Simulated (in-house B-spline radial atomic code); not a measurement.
# BHandHLYP excitations of Fr⁺

Method: BHandHLYP. Computed with an all-electron radial atomic-structure program (B-spline basis): linear response of the closed shell [Xe] 4f14 5d10 6s2 6p6 with the functional's adiabatic kernel; scalar-relativistic (spin-free one-electron X2C), finite nucleus, no spin-orbit coupling, no double excitations, S, P, D and F terms only; shells from n = 4 respond. Only terms of natural parity with L up to 3 were computed.

Spin-orbit coupling is strong here, so these LS terms don't match observed levels.

Command:
```bash
python run_td.py task.json out
```
Settings (radii: box in bohr, nucleus in fm):
```
Z                        87
electrons                86
configuration            [Xe] 4f14 5d10 6s2 6p6
hamiltonian              x2c
method                   bhandhlyp
box_radius               41.61
rms_radius               5.6951
intervals                73
```

Run time, properties included: 11 s on 1 thread of Arm Neoverse N1, with other jobs on the host.

The lowest states, in the order of their Tamm-Dancoff energies; the method's threshold (minus the highest occupied level) is 20.011 eV. Labels give the largest channel, * marks a mixed state, and oscillator strengths are full-response dipole values. Semilocal kernels can invert the small singlet-triplet splittings of Rydberg terms. Energies in eV:

| state | full response | Tamm-Dancoff | oscillator strength |
| --- | --- | --- | --- |
| 6p → 7s 3P | 11.868 | 11.885 | - |
| 6p → 7s 1P | 12.253 | 12.265 | 0.517 |
| 6p → 6d 3P | 13.181 | 13.209 | - |
| 6p → 6d 3F | 13.270 | 13.336 | - |
| 6p → 6d 1F | 13.942 | 13.953 | - |
| 6p → 7p 3S | 14.509 | 14.519 | - |
| 6p → 7p 3D | 14.722 | 14.731 | - |
| 6p → 7p 1D | 14.810 | 14.814 | - |
| 6p → 7p 1S | ? | ? | - |
| 6p → 6d 1P | 15.335 | 15.531 | 2.7 |
| 6p → 8s 3P | ? | ? | - |
| 6p → 8s 1P | 16.773 | 16.778 | 0.178 |
| 6p → 7d 3P | 17.295 | 17.299 | - |
| 6p → 7d 3F | 17.315 | 17.323 | - |
| 6p → 7d 1F | 17.412 | 17.414 | - |
| 6p → 8p 3S | 17.450 | 17.452 | - |

(1) Where does 6p → 8s 3P lie?

(2) Where does 6p → 7p 1S lie?

(3) How large is the singlet-triplet splitting of 6p → 7s (P terms) in Tamm-Dancoff?

(4) What polarisabilities and dispersion coefficient does the method give?

Results:

(1) At 16.694 eV in full response, 16.696 eV in Tamm-Dancoff.

(2) At 15.383 eV in full response, 15.451 eV in Tamm-Dancoff.

(3) 0.38 eV, from the unrounded values.

(4) Dipole 19.81 bohr³, quadrupole 120.1 bohr⁵, C6 203.4 hartree·bohr⁶ for two such species.
